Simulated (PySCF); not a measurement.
**Pa⁵⁶⁺: ionisation energy**

Pa⁵⁶⁺ [Ar] 3d10 4s2 4p5 [4p1/2^2 4p3/2^3, M_J = 3/2] → Pa⁵⁷⁺ [Ar] 3d10 4s2 4p4 [4p1/2^2 4p3/2^2, M_J = 2], as a difference of total energies. All numbers are calculated (PySCF 2.14, the two-component X2C-1e Hamiltonian, in an uncontracted even-tempered set (16 s from 9.2 bohr⁻², ratio 2.8; 14 p from 12 bohr⁻², ratio 2.8; 8 d from 21 bohr⁻², ratio 2.8; 4 f from 53 bohr⁻², ratio 3)). Correlated levels: [Ne] frozen; the 78 highest virtual spinors dropped. "Screened" scales the spin-orbit matrix elements by Boettger's factors to mimic the two-electron term; Breit and QED terms are absent.

| method | ionisation energy (eV) |
| --- | --- |
| GHF (spin-free) | 3627.2 |
| GMP2 (spin-free) | 3628.6 |
| GHF (screened spin-orbit) | 3550.7 |
| GMP2 (screened spin-orbit) | 3552.1 |

Breit and QED terms and the two-electron picture change are absent.

The spin-free rows relax to the high-spin LS determinant and lack the spin-orbit shift.

The labels give the starting determinants; with spin-orbit coupling the two ends relaxed to ⟨J²⟩ = 3.75, ⟨L²⟩ = 2.18, ⟨S²⟩ = 0.93 and ⟨J²⟩ = 6.00, ⟨L²⟩ = 3.43, ⟨S²⟩ = 1.51.

For comparison: 3558 ± 5 eV (theoretical estimate listed by NIST; NIST Atomic Spectra Database, ionization energies).
